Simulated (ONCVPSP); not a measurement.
# Which change was made? (Po, ONCV)

ONCVPSP 4.0.1 input, shortened (lines: element, Z, core and valence counts, functional; n l f; lmax; l rc ep ncon nbas qcut; lloc lpopt rc5 dvloc0; l nproj debl; icmod fcfact rcfact), PBEsol, scalar-relativistic:

```
  Po 84.00   11    4  -116133      upf
    1    0    2.00
    2    0    2.00
    2    1    6.00
    3    0    2.00
    3    1    6.00
    3    2   10.00
    4    0    2.00
    4    1    6.00
    4    2   10.00
    4    3   14.00
    5    0    2.00
    5    1    6.00
    5    2   10.00
    6    0    2.00
    6    1    2.00
    2
    0    1.90    0.00    3    6    2.80
    1    1.25    0.00    4    8   12.80
    2    1.25    0.00    4    7    6.60
    4    5    1.05    1.00
    0    1    1.40
    1    2    2.90
    2    2    0.50
    3    5.00    1.70
```

In the d channel the program set the typed energies aside and used -1.892, 0.250 Ha.

Cutoffs, loose and tight: the cutoffs (Ha) at which the residual kinetic energy of the hardest occupied pseudo-wave falls to 1 and 0.1 mHa per electron. They do not see the model core or the augmentation charge, which bear on the density cutoff. Test errors are all-electron minus pseudo excitation energies from the reference, over the configurations 5p6 5d10 6s2 6p4; 5p6 5d10 6s2 6p3; 5p6 5d10 6s2 6p1; 5p6 5d9 6s2 6p5; variants that change the core or the reference have their own tests.

The base gives: outcome: generated, projector energies reset by the program; cutoff, loose: 53 Ha; cutoff, tight: 89 Ha; bound ghosts: s; GHOST(+) flags above zero: s; largest test error (meV): +15.

Problem. After one change the result is: outcome: generated; cutoff, loose: 53 Ha; cutoff, tight: 89 Ha; bound ghosts: s; GHOST(+) flags above zero: none; largest test error (meV): -30. Which change was it?
A. s: rc 2.82
B. reference 5p6 5d10 6s2 6p4
C. d: nproj 0; local potential the d channel
D. functional PBE

Solution. C. The others give: functional PBE → outcome: generated, projector energies reset by the program; cutoff, loose: 53 Ha; cutoff, tight: 88 Ha; bound ghosts: s; GHOST(+) flags above zero: s; largest test error (meV): -19 | s: rc 2.82 → outcome: generated, projector energies reset by the program; cutoff, loose: 53 Ha; cutoff, tight: 89 Ha; bound ghosts: s; GHOST(+) flags above zero: none; largest test error (meV): +44 | reference 5p6 5d10 6s2 6p4 → outcome: generated, projector energies reset by the program; cutoff, loose: 53 Ha; cutoff, tight: 88 Ha; bound ghosts: s; GHOST(+) flags above zero: s; largest test error (meV): -79.

Timing: 5 timed runs behind this took 4.4 to 6.2 s of wall time each (median 5.4 s), on one thread (processor not recorded).
